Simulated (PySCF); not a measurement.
Substituent effects on chemical shifts

Parent skeleton `[CH3:1][CH:2]([SiH3:3])[SiH:4]([NH2:5])[CH2:6][SiH3:7]`; one hydrogen on atom 4 is replaced by X. Hydrogens on one atom are averaged.

One conformer, isolated molecule, relativity neglected, averaged over atoms made equivalent by symmetry, fast rotation or ring inversion. GIAO PBE0/pcSseg-1 shieldings; coordinates at the GFN2-xTB level; PySCF 2.14.0 with density-fitted response routines.

Scale: 13C (186.93 ppm), 29Si (349.16 ppm), 1H (31.72 ppm) against TMS; NH3 for 15N (267.73 ppm) (reference shieldings calculated alike).

Parent (X = H): C1 13.1, C2 2.9, Si3 -69.6, Si4 -10.0, N5 16.3, C6 -8.1, Si7 -79.7, H(C1) 1.25, H(C2) 0.35 ppm. Effects are Δδ = δ(X) − δ(H), positive for deshielding.

Question: Give Δδ (ppm) for X = CH3, CHO, SH, NH2, PH2, CN, OH.

Answer: 
```tsv
X	SMILES	C1	C2	Si3	Si4	N5	C6	Si7	H(C1)	H(C2)
CH3	C[C@@H]([SiH3])[Si@@](C)(N)C[SiH3]	-0.6	+3.0	+0.5	+13.9	+2.0	+0.8	+1.8	-0.14	-0.32
CHO	C[C@@H]([SiH3])[Si@@](N)(C=O)C[SiH3]	+0.3	+3.5	-0.2	-9.5	-13.3	+1.8	+3.0	-0.23	+0.10
SH	C[C@@H]([SiH3])[Si@@](N)(S)C[SiH3]	-0.6	+5.7	+1.3	+27.6	+11.7	+7.0	+1.5	+0.11	-0.42
NH2	C[C@@H]([SiH3])[Si](N)(N)C[SiH3]	-0.1	+3.2	+2.1	+5.3	+6.6	+5.4	+2.8	+0.04	-0.28
PH2	C[C@@H]([SiH3])[Si@@](N)(P)C[SiH3]	+0.5	+3.5	-0.7	+24.5	+19.7	+5.5	+1.6	-0.03	-0.24
CN	C[C@@H]([SiH3])[Si@](N)(C#N)C[SiH3]	-1.5	+0.0	+1.3	-13.4	+7.5	+0.8	+0.5	+0.02	-0.13
OH	C[C@@H]([SiH3])[Si@](N)(O)C[SiH3]	-1.2	+3.0	+2.8	+6.6	+10.1	+3.5	+3.7	+0.01	-0.44
```

Question: Which position responds most, and to which substituents?

Answer: Si4: from -13.4 ppm with CN to +27.6 ppm with SH.

Experimental scales use liquid or dissolved standards, which lie at an offset from isolated NH3 (liquid NH3: subtract about 20 ppm).

Timing: 8 timed runs behind this (PBE0/pcSseg-1 NMR shielding; inputs of 22 to 25 atoms) took 57 s to 1.8 min of wall time each (median 74 s), on one thread of Arm Neoverse N1 or Arm Neoverse V1. The hosts were shared with other jobs.
